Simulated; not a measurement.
Species: the dubnium ion Db2+. Configuration: [Hg] 5f14 6p5.5 6d2 7s1 6f0.5 (fractional occupations, a model configuration). Calculated with a radial shooting solver on a logarithmic mesh with Libxc functionals: scalar-relativistic Kohn-Sham, BLYP, spin-polarised, spherical densities, point nucleus; open shells are filled with parallel spins first (spin-orbit coupling, left out, can overturn this in heavy ions).

Unscreened Slater integrals over Kohn-Sham orbitals (cm^-1). They are taken over the spin-up orbitals.

| integral | value |
|---|---|
| F0(6f,6f) | 36749 |
| F2(6f,6f) | 19354 |
| F4(6f,6f) | 12639 |
| F6(6f,6f) | 9249.2 |
| F0(6f,6d) | 46565 |
| F2(6f,6d) | 13009 |
| F4(6f,6d) | 6361.9 |
| G1(6f,6d) | 8835.8 |
| G3(6f,6d) | 5426.3 |
| G5(6f,6d) | 3834.9 |
| F0(6f,7s) | 45589 |
| G3(6f,7s) | 9697.3 |
| F0(6f,5f) | 47910 |
| F2(6f,5f) | 3876.2 |
| F4(6f,5f) | 1121.6 |
| F6(6f,5f) | 619.46 |
| G0(6f,5f) | 697.19 |
| G2(6f,5f) | 750.44 |
| G4(6f,5f) | 578.19 |
| G6(6f,5f) | 451.33 |
| F0(6d,6d) | 95402 |
| F2(6d,6d) | 50985 |
| F4(6d,6d) | 34022 |
| F0(6d,7s) | 81822 |
| G2(6d,7s) | 31357 |
| F0(6d,5f) | 119010 |
| F2(6d,5f) | 35369 |
| F4(6d,5f) | 17779 |
| G1(6d,5f) | 15231 |
| G3(6d,5f) | 12445 |
| G5(6d,5f) | 9674.4 |
| F0(7s,7s) | 74376 |
| F0(7s,5f) | 93960 |
| G3(7s,5f) | 5010.1 |
| F0(5f,5f) | 222180 |
| F2(5f,5f) | 111370 |
| F4(5f,5f) | 73320 |
| F6(5f,5f) | 54094 |

Derived for the open shells (J is the average intra-shell exchange parameter used in DFT+U). 6d: Racah B = F2/49 - 5 F4/441 = 654.8 cm^-1, C = 35 F4/441 = 2700 cm^-1, C/B = 4.12, F4/F2 = 0.667, J = (F2 + F4)/14 = 6072 cm^-1. 6f: F4/F2 = 0.653, F6/F2 = 0.478, J = (286 F2 + 195 F4 + 250 F6)/6435 = 1603 cm^-1.

Run time: the run behind this took 0.42 s of wall time on one thread (processor not recorded).
